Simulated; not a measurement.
Results of a calculation; reference values are marked as such.
Species: neutral meitnerium. Configuration: [Rn] 5f14 6d7 7s2 (a chosen configuration; the ground configuration is not known).

Code: a radial shooting solver on a logarithmic mesh with Libxc functionals. Model: Dirac Kohn-Sham, LDA (Slater exchange, Perdew-Wang correlation), spin-unpolarised, spherical densities, point nucleus; open shells are shared between the two j in proportion to 2j + 1.

Energy parts (hartree):
part                        energy
total                  -44046.1149
kinetic                 62176.3356
electron-nucleus      -121416.9742
Hartree                 15839.9465
exchange-correlation     -645.4229

Orbitals (lengths in bohr, moments of r in powers of bohr; r(max) is where P^2 peaks; r(90%) holds 90 % of the orbital's charge):
| orbital | occ. | eigenvalue (hartree) | <r> | r(90%) | <1/r> | r(max) | small-component weight |
|---|---|---|---|---|---|---|---|
| 1s1/2 | 2 | -6570.976 | 0.01027 | 0.0195 | 178.0 | 0.005610 | 1.94e-01 |
| 2s1/2 | 2 | -1317.494 | 0.04223 | 0.0681 | 47.10 | 0.03631 | 4.76e-02 |
| 2p1/2 | 2 | -1275.334 | 0.03316 | 0.0579 | 46.74 | 0.02421 | 4.77e-02 |
| 2p3/2 | 4 | -932.5671 | 0.04606 | 0.0751 | 27.82 | 0.03573 | 3.66e-02 |
| 3s1/2 | 2 | -349.8051 | 0.1117 | 0.166 | 16.52 | 0.1043 | 1.66e-02 |
| 3p1/2 | 2 | -331.0593 | 0.1038 | 0.159 | 16.34 | 0.09540 | 1.66e-02 |
| 3p3/2 | 4 | -248.6642 | 0.1268 | 0.190 | 11.29 | 0.1178 | 1.33e-02 |
| 3d3/2 | 4 | -221.8450 | 0.1082 | 0.169 | 11.20 | 0.08923 | 1.32e-02 |
| 3d5/2 | 6 | -207.3482 | 0.1145 | 0.177 | 10.41 | 0.09478 | 1.25e-02 |
| 4s1/2 | 2 | -98.08642 | 0.2400 | 0.344 | 7.017 | 0.2311 | 6.42e-03 |
| 4p1/2 | 2 | -89.33616 | 0.2363 | 0.343 | 6.875 | 0.2261 | 6.31e-03 |
| 4p3/2 | 4 | -66.11769 | 0.2788 | 0.402 | 5.153 | 0.2675 | 5.03e-03 |
| 4d3/2 | 4 | -53.19974 | 0.2705 | 0.399 | 4.987 | 0.2535 | 4.81e-03 |
| 4d5/2 | 6 | -49.36235 | 0.2820 | 0.415 | 4.707 | 0.2643 | 4.54e-03 |
| 4f5/2 | 6 | -32.36245 | 0.2616 | 0.399 | 4.491 | 0.2167 | 4.19e-03 |
| 4f7/2 | 8 | -31.24655 | 0.2670 | 0.406 | 4.386 | 0.2213 | 4.08e-03 |
| 5s1/2 | 2 | -24.58490 | 0.4775 | 0.673 | 3.226 | 0.4623 | 2.39e-03 |
| 5p1/2 | 2 | -20.80610 | 0.4877 | 0.692 | 3.101 | 0.4686 | 2.27e-03 |
| 5p3/2 | 4 | -14.28398 | 0.5732 | 0.813 | 2.431 | 0.5477 | 1.76e-03 |
| 5d3/2 | 4 | -8.98617 | 0.6109 | 0.882 | 2.223 | 0.5690 | 1.52e-03 |
| 5d5/2 | 6 | -8.05507 | 0.6375 | 0.921 | 2.106 | 0.5920 | 1.41e-03 |
| 5f5/2 | 6 | -1.91092 | 0.7685 | 1.17 | 1.700 | 0.6497 | 9.68e-04 |
| 5f7/2 | 8 | -1.73008 | 0.7882 | 1.20 | 1.654 | 0.6632 | 9.27e-04 |
| 6s1/2 | 2 | -4.13484 | 0.9985 | 1.41 | 1.398 | 0.9312 | 6.67e-04 |
| 6p1/2 | 2 | -2.85684 | 1.079 | 1.54 | 1.274 | 0.9869 | 5.69e-04 |
| 6p3/2 | 4 | -1.61450 | 1.329 | 1.91 | 0.9851 | 1.190 | 3.78e-04 |
| 6d3/2 | 2.8 | -0.27658 | 1.886 | 2.91 | 0.6920 | 1.484 | 1.87e-04 |
| 6d5/2 | 4.2 | -0.19476 | 2.071 | 3.24 | 0.6304 | 1.586 | 1.55e-04 |
| 7s1/2 | 2 | -0.31078 | 2.678 | 3.94 | 0.4776 | 2.266 | 8.76e-05 |

The highest occupied level is 6d5/2 at -5.300 eV. The density falls to 0.001 e/bohr^3 at r = 4.54 bohr.

Cost: the calculation behind this took 0.31 s of wall time on one thread (processor not recorded).
